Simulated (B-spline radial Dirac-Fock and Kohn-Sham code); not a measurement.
## Radiative decay of the 2s hole in Cf

System: the Cf atom, configuration [Rn] 5f10 7s2.

Input file task.json (cfg lists n, l and occupation; rrms is the nuclear radius in fm):

```json
{"items": [{
  "Z": 98,
  "q": 0,
  "cfg": [[1, 0, 2], [2, 0, 2], [2, 1, 6], [3, 0, 2], [3, 1, 6], [3, 2, 10], [4, 0, 2], [4, 1, 6], [4, 2, 10], [4, 3, 14], [5, 0, 2], [5, 1, 6], [5, 2, 10], [5, 3, 10], [6, 0, 2], [6, 1, 6], [7, 0, 2]],
  "A": 251,
  "rrms": 5.8435,
  "do": ["binding", "quiet", "decay"],
  "holes": ["K", "L1", "L2", "L3", "M1", "M2", "M3", "M4", "M5", "N1", "N2", "N3", "N4", "N5", "N6", "N7"]
}]}
```

Launch: `python xray_run.py task.json out`

Level of theory: independent-particle rates on relativistic LDA orbitals of the hole state (multipoles up to L = 3, Coulomb Auger matrix elements, transition energies from Dirac-Fock); an atomic code on a B-spline grid.

```
 line  multipole  energy (eV)  width (meV)  share (%)  tabulated share (%)
L1-L3         E1       6113.9          266       7.83                 7.87
L1-M2         E1      19665.3         1220       36.0                 36.0
L1-M3         E1      20893.5          895       26.3                 26.1
L1-M4         E2      21533.5         64.8       1.90                 1.91
L1-M5         E2      21770.4         96.0       2.82                 2.83
L1-N2         E1      24389.6          336       9.88                 9.94
L1-N3         E1      24722.7          293       8.59                 8.58
L1-N4         E2      25023.6         11.4      0.336                0.344
L1-N5         E2      25083.4         18.5      0.543                0.555
L1-O2         E1      25677.1         87.9       2.58                 2.57
L1-O3         E1      25760.2         78.0       2.29                 2.26
L1-O4         E2      25878.3         2.27     0.0668                    –
L1-O5         E2      25890.8         3.71      0.109                    –
L1-P2         E1      25985.2         15.0      0.440                    –
L1-P3         E1      25998.6         11.7      0.344                    –
```

The listed lines hold 100.0 % of the radiative rate. The radiative width is 3.41 eV in the length form and 3.44 eV in the velocity form; the two differ because the transition energies are not eigenvalue differences of the potential that gave the orbitals. Tabulated shares: Scofield radiative rates as tabulated in xraylib 4.2.

Values without a named source are computed, but for edge energies of neutral atoms, which are taken from tables.
